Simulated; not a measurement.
Saddle point of CH$_{7}$BO$_{2}$S, singlet (CH₅BO₂ ([CH3][B]([OH])[OH]) + H₂S → BH₃SO₂ ([OH][B]([OH])[SH]) + CH₄; bonds formed: B1–S6, C2–H5; bonds broken: B1–C2, H5–S6), PBE0-D4/def2-TZVP structure:

```tsv
atom	x (Å)	y (Å)	z (Å)
B1	-0.3666	-0.1690	-0.2658
C2	0.2705	0.0536	1.3642
O3	-0.0127	-1.4590	-0.6340
O4	-1.6562	0.3562	-0.2913
H5	0.6708	0.6872	0.2107
S6	0.8510	1.2569	-1.3833
H7	1.2027	-0.4612	1.5873
H8	0.2094	1.0216	1.8628
H9	-0.5631	-0.5511	1.7312
H10	-0.5126	-1.7651	-1.3937
H11	-1.9223	0.6596	-1.1603
H12	1.8289	0.3704	-1.6276
```

Energies are electronic, without zero-point energy. Barriers and step energies count from the start structure reached by relaxing down the imaginary mode; all methods use the PBE0-D4 structures, on which another method's saddle can fall below an end. Computed with an electronic-structure code (basis: def2-TZVPP, with def2-QZVPP for the basis limit); correlated methods freeze the cores. B3LYP uses VWN-RPA correlation. Extrapolation: Hartree–Fock as exp(−7.88 √X), correlation as X^−2.97.

| method | barrier (kcal/mol) | step energy (kcal/mol) |
| --- | --- | --- |
| SPW92 | 30.97 | -10.97 |
| PBE-D4 | ? | -12.95 |
| BLYP-D4 | 45.15 | -12.75 |
| r2SCAN-D4 | 40.83 | -13.98 |
| B97M-V | 45.97 | -13.77 |
| PBE0-D4 | 42.16 | -13.16 |
| B3LYP-D4 | 47.87 | -12.88 |
| r2SCAN0-D4 | 43.62 | -13.81 |
| BHLYP-D4 | 52.89 | -13.11 |
| CAM-B3LYP-D4 | 49.93 | -12.29 |
| wB97X-V | 48.13 | -12.98 |
| wB97M-V | ? | -12.64 |
| B2PLYP | 49.37 | -12.82 |
| PBE-QIDH | 45.19 | -13.33 |
| RPA on PBE | 49.30 | -12.32 |
| HF | ? | -13.68 |
| MP2 | 45.18 | -13.70 |
| CCSD | 52.22 | -12.54 |
| CCSD(T) | 48.69 | -12.73 |

(1) Fill in the withheld barriers. (An estimate is asked for; the value comes from the calculation.)

No T1 diagnostic of these runs exceeds 0.012.

Results:

(1) By the calculation: PBE-D4 38.42; HF 67.46; wB97M-V 47.25 kcal/mol. Each is the energy of the saddle less that of the start structure, by the same method.

For comparison, the barrier by CCSD(T) at an estimated basis limit (MP2 extrapolated from triple and quadruple zeta, plus CCSD(T) − MP2 in triple zeta) is 48.05 kcal/mol.

Labels in which every atom is bracketed show which atoms are joined, not bond orders.

For scale, one of the runs: CCSD(T)/def2-TZVPP, 264 basis functions, launched by `dft run in.yaml --threads 8 --pin off --events-out ev --progress --plain --max-ram 19148MiB`. Time: 2.2 min of wall clock on 8 CPU threads of an Arm Neoverse V1; the host was shared. Peak host memory: 6.8 GiB.
